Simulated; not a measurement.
The numbers below are computed, except where a source is named.
Species: the samarium ion Sm2+. Configuration: [Xe] 4f6. Level of theory: scalar-relativistic Kohn-Sham, HCTH/407, spin-polarised, spherical densities, finite nucleus; open shells are filled with parallel spins first (spin-orbit coupling, left out, can overturn this in heavy ions); Fermi nuclear charge, rms radius 5.0819 fm (a radial shooting solver on a logarithmic mesh with Libxc functionals).

Normalised radial functions P(r) = r R(r), r in bohr:

```
   r/bohr * 5s down (the largest magnitude, 0.96, reaches the edge; | marks zero)
 0.002009                             | *
 0.003145                             |  *
 0.004961                             |  *
 0.007828                             |   *
  0.01235                             |   *
  0.01933                             |  *
   0.0305                            *|
  0.04812                       *     |
  0.07592                       *     |
   0.1188                             | *
   0.1875                             |         *
   0.2958                            *|
   0.4667              *              |
   0.7305                             |   *
    1.152                             |                          *
    1.818                             |                   *
    2.869                             |    *
     4.49                             *
    7.085                             *
    11.18                             *
```

5s down: eigenvalue -54.896 eV, 4 radial nodes at r = 0.0278, 0.110, 0.288, 0.686 bohr, <r> = 1.42 bohr, 90 % of the charge inside 2.05 bohr.

The run behind this took 0.37 s (wall time) on one thread (processor not recorded).
